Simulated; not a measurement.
Results of a calculation; reference values are marked as such.
The gadolinium ion Gd4+, configuration [Xe] 4f6.

Level of theory: Dirac Kohn-Sham, OLYP, spin-unpolarised, spherical densities, finite nucleus; open shells fill j = l - 1/2 first; Fermi nuclear charge, rms radius 5.1569 fm (a radial shooting solver on a logarithmic mesh with Libxc functionals).

Energy parts (hartree):
| part | energy |
|---|---|
| total | -11280.4465 |
| kinetic | 12299.6251 |
| electron-nucleus | -27608.2384 |
| Hartree | 4280.7709 |
| exchange-correlation | -252.6041 |

Orbitals (lengths in bohr, moments of r in powers of bohr):
\begin{tabular}{lrrrr}
orbital & occ. & eigenvalue (hartree) & <r^4> & <r> \\ \hline
1s1/2 & 2 & -1840.548 & 1.142e-06 & 0.02191 \\
2s1/2 & 2 & -305.3859 & 0.0001809 & 0.09275 \\
2p1/2 & 2 & -290.1059 & 0.0001119 & 0.07746 \\
2p3/2 & 4 & -264.5427 & 0.0001469 & 0.08430 \\
3s1/2 & 2 & -69.08821 & 0.007024 & 0.2439 \\
3p1/2 & 2 & -62.46331 & 0.006384 & 0.2336 \\
3p3/2 & 4 & -57.21587 & 0.007826 & 0.2466 \\
3d3/2 & 4 & -45.78023 & 0.005658 & 0.2186 \\
3d5/2 & 6 & -44.63534 & 0.006027 & 0.2227 \\
4s1/2 & 2 & -15.28414 & 0.1715 & 0.5517 \\
4p1/2 & 2 & -12.70012 & 0.1945 & 0.5632 \\
4p3/2 & 4 & -11.52431 & 0.2376 & 0.5923 \\
4d3/2 & 4 & -7.26253 & 0.3337 & 0.6260 \\
4d5/2 & 6 & -7.04838 & 0.3557 & 0.6361 \\
5s1/2 & 2 & -3.35207 & 5.030 & 1.291 \\
5p1/2 & 2 & -2.60126 & 7.560 & 1.416 \\
5p3/2 & 4 & -2.41697 & 9.304 & 1.491 \\
4f5/2 & 6 & -1.99658 & 1.457 & 0.7946 \\
4f7/2 & 0 & -1.96609 & 1.523 & 0.8029 \\
\end{tabular}

The highest occupied level is 4f5/2 at -54.330 eV. The density falls to 0.001 e/bohr^3 at r = 3.10 bohr. Summed over all electrons, <r^2> = 31.84 bohr^2, which gives a Langevin (diamagnetic) susceptibility term of -25.2 x 10^-6 cm^3/mol. The electron density at the nucleus is 6.286e+05 e/bohr^3.

The calculation behind this took 0.1 s on one thread (processor not recorded).
